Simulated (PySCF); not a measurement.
**Deuteron quadrupole couplings in `CC(C)(C)C[SiH2]P`**

Compound: C₅H₁₅PSi.
Z-matrix (Å and degrees, GFN2-xTB geometry), rows numbered from 1:
```
C 
C   1  1.5280
C   2  1.5337  1  109.01
C   2  1.5284  1  109.49  3   119.04
C   2  1.5333  1  110.41  3  -118.97
Si  5  1.9044  2  118.26  1   -60.83
P   6  2.2455  5  104.48  2   178.41
H   1  1.0876  2  110.63  3    63.86
H   1  1.0880  2  110.36  3   -55.95
H   1  1.0868  2  110.69  3  -175.86
H   3  1.0880  2  110.61  1    59.88
H   3  1.0883  2  110.66  1   179.81
H   3  1.0880  2  110.67  1   -60.06
H   4  1.0865  2  110.69  1    55.94
H   4  1.0877  2  110.65  1   176.33
H   4  1.0880  2  110.34  1   -63.86
H   5  1.0943  2  108.38  1    61.59
H   5  1.0943  2  108.34  1   175.81
H   6  1.4708  5  112.74  2   -59.85
H   6  1.4683  5  113.43  2    63.39
H   7  1.3819  6   95.38  5    76.77
H   7  1.3805  6   94.95  5   169.58
```

Level: PBE0/pcSseg-1 (PySCF, non-relativistic); Q(2H) = 0.00286 b; rigid geometry, the same for H and D, with no vibrational averaging.

**Question.** Rank these positions by the coupling χzz of a deuteron there, largest first.
A. H21 (P–H hydrogen)
B. H11 (methyl hydrogen)
C. H17 (methylene hydrogen)
D. H19 (Si–H hydrogen)

**Answer.** B (212 kHz), C (205 kHz), A (146 kHz), D (106 kHz).

**Question.** Tabulate Vzz, the asymmetry η and χzz = 234.96 MHz × Q × Vzz for every hydrogen position.

**Answer.** 
```tsv
atom	bonded to	bond length (Å)	Vzz (au)	η	χzz (kHz)
H8	C1	1.088	0.3157	0.02	212
H9	C1	1.088	0.3152	0.02	212
H10	C1	1.087	0.3163	0.03	213
H11	C3	1.088	0.3152	0.02	212
H12	C3	1.088	0.3148	0.02	212
H13	C3	1.088	0.3150	0.02	212
H14	C4	1.087	0.3164	0.03	213
H15	C4	1.088	0.3159	0.02	212
H16	C4	1.088	0.3152	0.02	212
H17	C5	1.094	0.3047	0.03	205
H18	C5	1.094	0.3060	0.03	206
H19	Si6	1.471	0.1583	0.01	106
H20	Si6	1.468	0.1599	0.01	107
H21	P7	1.382	0.2175	0.08	146
H22	P7	1.380	0.2190	0.07	147
```

**Question.** Average by the element that carries the hydrogen.

**Answer.** on C: 211 kHz over 11 positions, mean bond length 1.089 Å; on Si: 107 kHz over 2 positions, mean bond length 1.470 Å; on P: 147 kHz over 2 positions, mean bond length 1.381 Å.

Geometry: GFN2-xTB, one conformer, isolated molecule. GFN2-xTB bond lengths can be off by several hundredths of an ångström, more for odd bonds, and the gradients follow them. These gradients aren't converged with respect to the basis.

The run behind these numbers computed NMR shieldings as well. Hardware: an Arm Neoverse V1 with one thread, shared host. Cost: 43 s wall, 0.95 GiB resident at most.
